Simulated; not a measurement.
`CB(C)[SiH2]N` + H–F → `CB(C)[SiH2]F` + NH₃ at 400 K and 1 bar (ligand exchange at the Si–N bond).

Gas-phase electronic energies from the program, PBE0-D4/def2-TZVP geometries. CBS: MP2 limit from def2 TZ/QZ plus the TZ coupled-cluster correction, frozen cores. This one scheme is used for every species. Each species was taken in one conformer, which may not be the lowest.

| species | CCSD(T)/CBS energy (Eh) | H − E (kJ/mol) | S (J/(mol·K)) |
| --- | --- | --- | --- |
| `CB(C)[SiH2]N` | -450.72438 | 355.7 | 442.6 |
| H–F | -100.39570 | 36.5 | 182.2 |
| `CB(C)[SiH2]F` | -494.64628 | 290.8 | 411.1 |
| NH₃ | -56.50880 | 104.2 | 203.1 |

H − E and S are ideal-gas, rigid-rotor, harmonic terms from PBE0-D4/def2-TZVP, for one conformer and one mirror image of each species. 1 Eh = 2625.50 kJ/mol, R = 8.31446 J/(mol·K).

By hand: ΔE, ΔH, ΔS and ΔG.

ΔE = (-494.64628) + (-56.50880) − (-450.72438) − (-100.39570) = -0.03500 Eh = -91.9 kJ/mol. Δ(H − E) = 290.8 + 104.2 − 355.7 − 36.5 = 2.8, so ΔH = -89.1 kJ/mol. ΔS = 411.1 + 203.1 − 442.6 − 182.2 = -10.6 J/(mol·K). ΔG = -89.1 − 400 × (-10.6)/1000 = -84.9 kJ/mol.

By hand: the equilibrium constant, and the temperature at which ΔG would vanish if ΔH and ΔS stayed fixed.

log₁₀ K = −ΔG/(RT ln 10) = 11.1. ΔG = 0 at ΔH/ΔS = 8406 K, far beyond where these terms or the molecules hold.

The number of gas molecules stays the same, so ΔS is small and ΔH decides. A doubt of 5 kJ/mol in ΔE shifts log₁₀ K by 0.7 here. Other conformers and mirror images would add mixing entropy, several J/(mol·K) or more a flexible species. Modes under 60 cm⁻¹, often nearly free rotors, make the harmonic entropy too high. These are equilibria of isolated gas molecules and say nothing of rates. Largest T1 diagnostic: 0.011 (customary marks: 0.02 for closed shells, 0.045 for open ones).

Wall-clock times of runs on species here (2 to 15 atoms): PBE0-D4/def2-TZVP relaxation (4 runs), 0.76 to 60 s each; PBE0-D4/def2-TZVP vibrational analysis (4 runs), 1.2 s to 3.1 min each. They ran on 2 to 4 threads of AMD EPYC 7R13 or Intel Xeon Platinum 8488C (where recorded). Some hosts were shared, and the program was a development build.
